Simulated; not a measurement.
C$_{2}$H$_{7}$FZn, closed shell: at the end structure of a reaction step.

The input file, in.yaml:

```yaml
crystal:
  periodic: [false, false, false]
  atoms:
    - {symbol: Zn, position_ang: [-1.189797, 0.226180, -0.930647]}
    - {symbol: C, position_ang: [1.492050, 1.061994, 0.671825]}
    - {symbol: C, position_ang: [-1.277156, -1.587326, -0.324788]}
    - {symbol: H, position_ang: [0.982209, 1.779103, 0.026287]}
    - {symbol: F, position_ang: [-1.143563, 1.886071, -1.510074]}
    - {symbol: H, position_ang: [0.835088, 0.757175, 1.487487]}
    - {symbol: H, position_ang: [2.381445, 1.532179, 1.090795]}
    - {symbol: H, position_ang: [1.793367, 0.184632, 0.097760]}
    - {symbol: H, position_ang: [-2.193667, -2.068008, -0.670811]}
    - {symbol: H, position_ang: [-0.423363, -2.152099, -0.703818]}
    - {symbol: H, position_ang: [-1.256613, -1.619900, 0.766085]}
basis:
  gaussian: {orbitals: STO-3G}
hamiltonian: {xc: hf}
```

Launched with

```bash
dft run in.yaml --threads 8 --pin off --events-out ev --progress --plain --max-ram 19148MiB
```

The run's output:

```
Functional definition: HF
  name "HF"
  cite "Fock, Z. Phys. 61, 126 (1930) doi:10.1007/BF01340294"
  parent pbe
  exchange = exact_x
  correlation = 0
462 factors; integrals over basis functions are off by at most 6.2e-4 eV
mean field evaluation 1: about -52380.4419 eV, gradient 2.8e2 eV
mean field evaluation 2: about -52380.8555 eV, gradient 2.8e2 eV
mean field evaluation 4: about -52605.7541 eV, gradient 6.9e1 eV
mean field evaluation 8: about -52630.7432 eV, gradient 1.4e0 eV
mean field evaluation 16: about -52630.6470 eV, gradient 2.5e-5 eV
mean field evaluation 32: about -52626.1430 eV, gradient 1.8e0 eV
mean field evaluation 64: about -52621.1588 eV, gradient 3.5e1 eV
mean field evaluation 96: about -52602.2836 eV, gradient 5.2e1 eV
mean field -52630.64697302 eV, -1934.1406019248 hartree, gradient 2.5e-5 eV, S^2 0.000000; 1 other end points of the search recorded, 0 dependent functions left out
reference -52630.64697302 eV, -1934.1406019248 hartree; 29, 29 occupied and 11, 11 virtual orbitals, 462 factors
Total energy: -52630.64697302 eV, -1934.1406019248 hartree
```

Hardware: 8 CPU threads of an Arm Neoverse V2, shared host. Wall time about 0.25 s.
